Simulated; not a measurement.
Task: Bh II, configuration [Rn] 5f14 6d3 7s2 7d1 (not the ground configuration). Method: Dirac Kohn-Sham, PBE, spin-unpolarised, spherical densities, finite nucleus; open shells are shared between the two j in proportion to 2j + 1; Fermi nuclear charge, rms radius 5.97 fm (estimated from 0.836 A^(1/3) + 0.57 fm); computed with a radial shooting solver on a logarithmic mesh with Libxc functionals.

Spin-orbit splittings of the eigenvalues, e(l+1/2) - e(l-1/2), with zeta = 2 splitting/(2l+1) and mean radii in bohr:

| shell | occ. | splitting (eV) | zeta (eV) | <r> j=l-1/2 | <r> j=l+1/2 |
|---|---|---|---|---|---|
| 2p | 6 | 8390 | 5594 | 0.03454 | 0.04705 |
| 3p | 6 | 2007 | 1338 | 0.1074 | 0.1297 |
| 3d | 10 | 362.3 | 144.9 | 0.1108 | 0.1171 |
| 4p | 6 | 561.0 | 374.0 | 0.2446 | 0.2859 |
| 4d | 10 | 94.87 | 37.95 | 0.2780 | 0.2894 |
| 4f | 14 | 27.35 | 7.813 | 0.2696 | 0.2749 |
| 5p | 6 | 154.1 | 102.8 | 0.5080 | 0.5920 |
| 5d | 10 | 22.33 | 8.931 | 0.6345 | 0.6613 |
| 5f | 14 | 4.094 | 1.170 | 0.8197 | 0.8413 |
| 6p | 6 | 28.05 | 18.70 | 1.142 | 1.387 |
| 6d | 3 | ? | ? | 1.882 | 2.000 |
| 6f | 0 | 0.006795 | 0.001941 | 7.747 | 7.784 |
| 7p | 0 | 3.244 | 2.163 | 3.054 | 3.760 |
| 7d | 1 | 0.1588 | 0.06351 | 6.220 | 6.456 |

Estimate the 6d splitting.

Result: 2.070 eV (zeta = 0.8280 eV).

Run time: the run behind this took 0.33 s on one thread (processor not recorded).
